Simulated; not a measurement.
Values are calculated unless marked as measured or tabulated.
Neutral thallium, configuration [Hg] 6p1.

Level of theory: scalar-relativistic Kohn-Sham, SCAN, spin-polarised, spherical densities, finite nucleus; open shells are filled with parallel spins first (spin-orbit coupling, left out, can overturn this in heavy ions); meta-GGA in the generalised Kohn-Sham scheme; Fermi nuclear charge, rms radius 5.4759 fm (a radial shooting solver on a logarithmic mesh with Libxc functionals).

Energy parts (eV):
| part | energy |
|---|---|
| total | -550861.66 |
| kinetic | 620101.98 |
| electron-nucleus | -1373484.36 |
| Hartree | 212855.72 |
| exchange-correlation | -10335.00 |

Orbitals (lengths in bohr, moments of r in powers of bohr; <r^-3> diverges for s and p1/2):
orbital	occ.	eigenvalue (eV)	<r^2>	<1/r>	<r^4>	<r^-3>
1s up	1	-85683.40	0.0003690	99.39	3.762e-07	-
1s down	1	-85683.39	0.0003690	99.39	3.762e-07	-
2s up	1	-15285.77	0.005601	23.36	0.00005448	-
2s down	1	-15285.77	0.005601	23.36	0.00005448	-
2p up	3	-13146.30	0.004755	20.60	0.00004492	28150
2p down	3	-13146.29	0.004755	20.60	0.00004492	28150
3s up	1	-3661.803	0.03601	8.663	0.001955	-
3s down	1	-3661.799	0.03601	8.663	0.001955	-
3p up	3	-3042.587	0.03725	7.855	0.002175	6507
3p down	3	-3042.583	0.03725	7.855	0.002175	6507
3d up	5	-2398.905	0.03092	7.370	0.001677	794.1
3d down	5	-2398.901	0.03092	7.370	0.001677	794.1
4s up	1	-823.8636	0.1728	3.717	0.04302	-
4s down	1	-823.8619	0.1728	3.717	0.04302	-
4p up	3	-619.9783	0.1977	3.351	0.05766	1585
4p down	3	-619.9768	0.1977	3.351	0.05766	1585
4d up	5	-379.8585	0.2232	3.008	0.07860	171.1
4d down	5	-379.8547	0.2232	3.009	0.07860	171.1
4f up	7	-115.2354	0.2630	2.604	0.1376	34.13
4f down	7	-115.2262	0.2630	2.604	0.1377	34.13
5s up	1	-133.3712	0.8656	1.544	1.082	-
5s down	1	-133.4051	0.8663	1.543	1.084	-
5p up	3	-77.8560	1.146	1.320	1.978	282.6
5p down	3	-77.9105	1.146	1.320	1.973	282.4
5d up	5	-15.8227	2.302	0.9475	9.910	18.19
5d down	5	-15.7349	2.261	0.9528	9.421	18.39
6s up	1	-10.2358	7.140	0.5102	83.23	-
6s down	1	-9.6814	6.787	0.5199	73.16	-
6p up	1	-2.7666	15.91	0.3442	458.3	15.09

The highest occupied level is 6p up at -2.767 eV. Summed over all electrons, <r^2> = 69.35 bohr^2, which gives a Langevin (diamagnetic) susceptibility term of -54.9 x 10^-6 cm^3/mol. Spin moment in Bohr magnetons: 1. The spin density at the nucleus is -6.960 e/bohr^3 (1s -0.089, 2s 0.040, 3s 0.169, 4s 0.186, 5s 1.882, 6s -9.149). The density falls to 0.001 e/bohr^3 at r = 4.57 bohr. For comparison, the ionisation energy in NIST's Atomic Spectra Database is 6.108 eV (measured). In exact Kohn-Sham theory the highest level is minus the ionisation energy, but local and semilocal functionals leave it too shallow, through self-interaction and a potential that decays too fast; potentials with the right tail come closer.

Empty levels of this run are not shown, since the potential may be unsettled where no density lies.

The calculation behind this took 0.29 s on one thread (processor not recorded).
